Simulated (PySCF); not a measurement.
## Dipole moment and polarisability of `C#C[SiH2]/C=C\S[SiH3]`

Species: C4H8SSi2.
Structure used (GFN2-xTB), in Å, numbered top down from 1:
```xyz
15
C4H8SSi2 angstrom
C      4.5040   -0.4580    0.1810
C      3.3275   -0.6576    0.3243
Si     1.5144   -0.9700    0.5463
C      0.6684    0.4702   -0.3225
C     -0.6464    0.6280   -0.3968
S     -1.7966   -0.5003    0.3137
Si    -3.6525    0.4439   -0.2292
H      5.5339   -0.2804    0.0541
H      1.2080   -0.9776    1.9812
H      1.1735   -2.2474   -0.0901
H      1.2813    1.2265   -0.7961
H     -1.1114    1.4646   -0.9021
H     -4.6561   -0.4398    0.3321
H     -3.6562    1.7797    0.3584
H     -3.6961    0.5262   -1.6855
```

Level: CAM-B3LYP/def2-SVPD (PySCF), static field, nuclei fixed, core orbitals frozen in the response. The polarisability tensor in these axes (au):

```
x   184.72  -5.37   1.57
y    -5.37  96.67  -6.30
z     1.57  -6.30  90.07
```

**Question.** Give the principal values, the mean and the anisotropy Δα = √{½[(α1 − α2)² + (α2 − α3)² + (α1 − α3)²]}.

**Answer.** Principal values 86.24, 100.14 and 185.09 au; mean 123.82 au = 18.35 Å³ = 20.42 × 10⁻⁴⁰ C²·m²/J; Δα = 92.68 au (75 % of the mean).

**Question.** What is the dipole moment, and where does it point?

**Answer.** (-1.29, 1.35, -0.80) D, 2.03 D in size, pointing from the negative to the positive side. Measured along this direction, the outermost atoms are H8 at the negative end and H15 and H14 at the positive end.

**Question.** In a dilute gas of rigid molecules at 273 K, how does the orientational term μ²/3kT compare with the electronic polarisability?

**Answer.** In Gaussian units μ²/3kT = 36.41 Å³ against 18.35 Å³, a ratio of 1.98; the Debye molar polarisation (4π/3)N_A(α + μ²/3kT) is 138.1 cm³/mol, leaving out the vibrational part.

**Question.** Along which axes do the principal values lie, and how far do the nuclei extend along each?

**Answer.** Largest value along (1.00, -0.06, 0.02), where the nuclei span 10.15 Å; middle along (0.06, 0.85, -0.52), 3.44 Å; least along (0.01, 0.52, 0.85), 2.43 Å. The response follows the extents in order.

**Question.** What would n − 1 = 2πNα be for an ideal gas of these molecules at 350 K and 1 atm, electronic part alone?

**Answer.** N = p/kT = 2.0968 × 10¹⁹ cm⁻³, so n − 1 = 2π × N × 18.35 × 10⁻²⁴ cm³ = 2417 × 10⁻⁶ at long wavelengths.

**Question.** Molar refractivity from α?

**Answer.** Lorentz–Lorenz: R = (4π/3)N_A α = 2.5225 cm³/(mol·Å³) × 18.35 Å³ = 46.3 cm³/mol, in the limit of long wavelengths.

One conformer (not necessarily the lowest) at the GFN2-xTB geometry, without solvent, vibrations or thermal averaging.

Run time: the TDDFT CAM-B3LYP/def2-SVPD run behind this (15 atoms in its input) took 91 s on one thread of Arm Neoverse V1, with a peak memory of 0.98 GiB. The host was shared with other jobs.
